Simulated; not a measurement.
Reactions of CH$_{9}$GeNSi (`NC[SiH2][GeH3]`).

Program: an electronic-structure code. Geometries: PBE0-D4/def2-TZVP. ΔE: electronic, gas phase. CBS: MP2 limit from def2 TZ/QZ plus the TZ coupled-cluster correction, frozen cores. This one scheme is used for every species, atoms too. DFT in def2-TZVPP. Open shells (•) are unrestricted, without spin–orbit coupling. Spin–orbit coupling would lower the free atoms: a little for C, Si; clearly for Ge. Elements past krypton have def2 core potentials. Bonds to Ge, In are less sure, by a few kJ/mol each and by 10 to 20 or more in all where they break to atoms, as the def2 sets lack core-valence functions. Scalar relativity is left out up to krypton. One conformer a species, not always the lowest.

| reaction | CCSD(T)/CBS(def2) (kJ/mol) |
| --- | --- |
| `NC[SiH2][GeH3]` + H–F → `F[SiH2][GeH3]` + CH₃NH₂ | -130 |
| `NC[SiH2][GeH3]` → `C[SiH2][NH][GeH3]` | -137 |
| `NC[SiH2][GeH3]` + HCl → `NC[SiH2]Cl` + GeH₄ | -85 |
| `NC[SiH2][GeH3]` + `N=C=O` → `O=C=[N][GeH3]` + `NC[SiH3]` | ? |
| `NC[SiH2][GeH3]` + `[SiH3][SiH2][SiH2][GeH3]` → `[SiH3][SiH2][SiH2][SiH2][GeH3]` + `N[CH2][GeH3]` | ? |
| `NC[SiH2][GeH3]` → C• + Ge• + 9 H• + N• + Si• | 4095 |
| `NC[SiH2][GeH3]` + `[Cl][InH][Cl]` → `[Cl][In]([Cl])[GeH3]` + `NC[SiH3]` | -49 |
| `NC[SiH2][GeH3]` → `C[N]([SiH3])[GeH3]` | -50 |
| `NC[SiH2][GeH3]` → `[CH2]` (triplet) + `N[SiH2][GeH3]` | ? |
| `NC[SiH2][GeH3]` + `BF` → `NC[SiH2]BF` + GeH₄ | 48 |

Question: Fill in the missing values. (Best estimate.)

Answer: the program gave: `NC[SiH2][GeH3]` + `N=C=O` → `O=C=[N][GeH3]` + `NC[SiH3]`: -22.4 kJ/mol; `NC[SiH2][GeH3]` + `[SiH3][SiH2][SiH2][GeH3]` → `[SiH3][SiH2][SiH2][SiH2][GeH3]` + `N[CH2][GeH3]`: +15.2 kJ/mol; `NC[SiH2][GeH3]` → `[CH2]` (triplet) + `N[SiH2][GeH3]`: +341.3 kJ/mol.

Largest T1 diagnostic: 0.018, for `N=C=O`.

Wall-clock times of runs on species here (2 to 17 atoms): PBE0-D4/def2-TZVPP single point (21 runs), 0.15 to 20 s each on 2 to 8 threads, plus one NVIDIA H100 GPU for one of the runs; PBE0-D4/def2-TZVP vibrational analysis (18 runs), 1.2 s to 9.5 min each on 2 to 8 threads. They ran on various AMD EPYC, Arm Neoverse and Intel Xeon processors (where recorded). Some hosts and some GPUs were shared, and the program was a development build.
